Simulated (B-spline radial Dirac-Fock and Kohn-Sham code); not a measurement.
# Magnetic form factor of the 3d shell of Bh⁸⁶⁺

System: the Bh⁸⁶⁺ ion, configuration [Ar] 3d3 (predicted ground configuration).

Input of the calculation (task.json; shells as n, l, electrons):

```json
{"items": [{
  "Z": 107,
  "q": 86,
  "cfg": [[1, 0, 2], [2, 0, 2], [2, 1, 6], [3, 0, 2], [3, 1, 6], [3, 2, 3]],
  "A": 270,
  "rrms": 5.9733,
  "do": ["scatter"],
  "s": [0.0, 0.06, 0.07, 0.09, 0.11, 0.14, 0.18, 0.22, 0.27, 0.34, 0.43, 0.54, 0.67, 0.84, 1.05, 1.31, 1.63, 2.04, 2.55, 3.19, 3.99, 4.98, 6.23],
  "pz": [0, 0.1, 0.15, 0.21, 0.31, 0.46, 0.68, 0.99, 1.5, 2.1, 3.1, 4.6, 6.7, 9.8, 14.0, 21.0, 31.0, 45.0, 66.0, 97.0, 140.0],
  "hv_scatter": [1000, 2000, 5000, 8047.8, 10000, 30000, 200000, 1000000]
}]}
```

Run with: `python xray_run.py task.json out`

These are calculated numbers from a B-spline atomic structure program; the model is configuration-average Dirac-Fock orbitals. ⟨j_K⟩ is the integral of the 3d radial density with the spherical Bessel function j_K(4πsr), s = sin θ/λ.

```tsv
s (Å⁻¹)	⟨j0⟩	⟨j2⟩	⟨j4⟩
0	1.0000	0.0000	0.0000
0.06	0.9997	0.0001	0.0000
0.07	0.9995	0.0002	0.0000
0.09	0.9992	0.0003	0.0000
0.11	0.9988	0.0005	0.0000
0.14	0.9981	0.0008	0.0000
0.18	0.9969	0.0013	0.0000
0.22	0.9953	0.0019	0.0000
0.27	0.9929	0.0028	0.0000
0.34	0.9888	0.0045	0.0000
0.43	0.9822	0.0071	0.0000
0.54	0.9721	0.0111	0.0001
0.67	0.9573	0.0169	0.0001
0.84	0.9337	0.0261	0.0003
1.05	0.8984	0.0397	0.0007
1.31	0.8464	0.0593	0.0016
```

Radial moments of the shell: ⟨r²⟩ = 0.01318, ⟨r⁴⟩ = 0.0002904, ⟨r⁶⟩ = 9.608e-06 in powers of bohr.
